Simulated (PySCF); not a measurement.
Constitutional and geometric isomers with formula CH3B3. Isolated molecules, 0 K electronic values unless said otherwise. One relaxed conformer stands for each flexible species; it need not be the lowest. Strings in code marks are SMILES.

The four lowest singlet excitations (Tamm–Dancoff). Level of theory: PBE-D3(BJ)/def2-TZVP // PBE0-D3(BJ)/def2-TZVP (PySCF 2.14.0). Excitations are Tamm–Dancoff values on a coarser integration grid. The basis has no diffuse functions, so Rydberg states are missing or too high.

```tsv
state	energy (eV)	wavelength (nm)	oscillator strength
S1	0.45	2745	0.000
S2	2.70	460	0.031
S3	3.59	345	0.000
S4	3.91	317	0.000
```

Problem. Say which member gives these states.
A) `B=BB=C`
B) `B=C=BB`
C) `B1B2CB12`
D) `BB1B=C1`

Solution. A, `B=BB=C`
